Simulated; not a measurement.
C₁₀H₆F₁₂FeO₆⁺, that is cis-Fe(H2O)2(hfac)2 with one electron fewer. The state is a sextet with charge 1. Geometry PBE-D4/def2-SVP, that of the neutral quintet; atoms count from 1.

Cartesian coordinates in Å:
```
Fe 0.231 0.496 -0.158
O 0.214 2.673 -0.668
H 1.172 2.751 -0.866
H 0.162 2.981 0.263
O 2.432 0.972 -0.755
H 2.266 0.519 -1.616
H 3.095 0.421 -0.298
O -1.700 0.161 -0.367
C -2.344 -0.181 -1.409
C -3.855 -0.368 -1.178
F -4.405 0.786 -0.749
F -4.068 -1.309 -0.236
F -4.502 -0.747 -2.303
C -1.809 -0.402 -2.697
C -0.440 -0.270 -2.964
C 0.090 -0.532 -4.382
F 1.044 -1.488 -4.353
F 0.652 0.593 -4.879
F -0.877 -0.929 -5.234
O 0.473 0.067 -2.130
H -2.482 -0.699 -3.509
O 0.535 1.455 1.627
C 0.809 0.926 2.758
C 0.848 1.936 3.919
F 1.760 2.900 3.659
F 1.172 1.363 5.096
F -0.354 2.531 4.057
C 1.075 -0.428 3.014
C 1.038 -1.395 1.987
C 1.345 -2.866 2.324
F 2.442 -3.271 1.645
F 0.317 -3.656 1.963
F 1.579 -3.055 3.641
O 0.777 -1.190 0.759
H 1.307 -0.743 4.037
```

Single mean-field runs in def2-TZVP are fitted with def2-universal-jkfit.

Problem. Estimate the Mulliken populations of the heavy atoms from the PBE0/def2-TZVP orbitals of the program.

Solution. 
```json
{"atom": "Fe1", "charge (e)": "0.87", "spin (α − β)": "4.33", "d electrons": "5.95"}
{"atom": "O2", "charge (e)": "-0.53", "spin (α − β)": "0.06", "d electrons": "–"}
{"atom": "O5", "charge (e)": "-0.58", "spin (α − β)": "0.04", "d electrons": "–"}
{"atom": "O8", "charge (e)": "-0.40", "spin (α − β)": "0.14", "d electrons": "–"}
{"atom": "C9", "charge (e)": "0.40", "spin (α − β)": "-0.02", "d electrons": "–"}
{"atom": "C10", "charge (e)": "0.45", "spin (α − β)": "0.01", "d electrons": "–"}
{"atom": "F11", "charge (e)": "-0.12", "spin (α − β)": "0.00", "d electrons": "–"}
{"atom": "F12", "charge (e)": "-0.12", "spin (α − β)": "0.00", "d electrons": "–"}
{"atom": "F13", "charge (e)": "-0.13", "spin (α − β)": "0.00", "d electrons": "–"}
{"atom": "C14", "charge (e)": "-0.42", "spin (α − β)": "0.04", "d electrons": "–"}
{"atom": "C15", "charge (e)": "0.41", "spin (α − β)": "-0.01", "d electrons": "–"}
{"atom": "C16", "charge (e)": "0.43", "spin (α − β)": "0.01", "d electrons": "–"}
{"atom": "F17", "charge (e)": "-0.13", "spin (α − β)": "0.00", "d electrons": "–"}
{"atom": "F18", "charge (e)": "-0.13", "spin (α − β)": "0.00", "d electrons": "–"}
{"atom": "F19", "charge (e)": "-0.13", "spin (α − β)": "0.00", "d electrons": "–"}
{"atom": "O20", "charge (e)": "-0.47", "spin (α − β)": "0.11", "d electrons": "–"}
{"atom": "O22", "charge (e)": "-0.44", "spin (α − β)": "0.10", "d electrons": "–"}
{"atom": "C23", "charge (e)": "0.36", "spin (α − β)": "-0.01", "d electrons": "–"}
{"atom": "C24", "charge (e)": "0.44", "spin (α − β)": "0.01", "d electrons": "–"}
{"atom": "F25", "charge (e)": "-0.13", "spin (α − β)": "0.00", "d electrons": "–"}
{"atom": "F26", "charge (e)": "-0.13", "spin (α − β)": "0.00", "d electrons": "–"}
{"atom": "F27", "charge (e)": "-0.12", "spin (α − β)": "0.00", "d electrons": "–"}
{"atom": "C28", "charge (e)": "-0.40", "spin (α − β)": "0.04", "d electrons": "–"}
{"atom": "C29", "charge (e)": "0.35", "spin (α − β)": "-0.02", "d electrons": "–"}
{"atom": "C30", "charge (e)": "0.46", "spin (α − β)": "0.01", "d electrons": "–"}
{"atom": "F31", "charge (e)": "-0.13", "spin (α − β)": "0.00", "d electrons": "–"}
{"atom": "F32", "charge (e)": "-0.12", "spin (α − β)": "0.00", "d electrons": "–"}
{"atom": "F33", "charge (e)": "-0.13", "spin (α − β)": "0.00", "d electrons": "–"}
{"atom": "O34", "charge (e)": "-0.38", "spin (α − β)": "0.13", "d electrons": "–"}
```
Mulliken values depend strongly on the basis.

Problem. Where does the spin sit?

Solution. Summed by element: Fe 4.33, O 0.58, H -0.01, C 0.08, F 0.01, of 5 unpaired in all. Largest on single atoms: Fe1 4.33, O8 0.14, O34 0.13.

Problem. And the Mayer bond orders between heavy atoms (over 0.3)?

Solution. Fe1–O2 0.42 (2.24 Å); Fe1–O5 0.33 (2.33 Å); Fe1–O8 0.68 (1.97 Å); Fe1–O20 0.54 (2.03 Å); Fe1–O22 0.52 (2.05 Å); Fe1–O34 0.65 (1.99 Å); O8–C9 1.30 (1.27 Å); C9–C10 1.00 (1.54 Å); C9–C14 1.32 (1.41 Å); C10–F11 1.16 (1.35 Å); C10–F12 1.16 (1.35 Å); C10–F13 1.16 (1.35 Å); C14–C15 1.37 (1.40 Å); C15–C16 1.00 (1.54 Å); C15–O20 1.30 (1.28 Å); C16–F17 1.16 (1.35 Å); C16–F18 1.15 (1.35 Å); C16–F19 1.17 (1.35 Å); O22–C23 1.36 (1.28 Å); C23–C24 1.00 (1.54 Å); C23–C28 1.35 (1.40 Å); C24–F25 1.15 (1.35 Å); C24–F26 1.16 (1.35 Å); C24–F27 1.16 (1.35 Å); C28–C29 1.33 (1.41 Å); C29–C30 1.00 (1.54 Å); C29–O34 1.33 (1.27 Å); C30–F31 1.15 (1.35 Å); C30–F32 1.17 (1.35 Å); C30–F33 1.16 (1.35 Å).
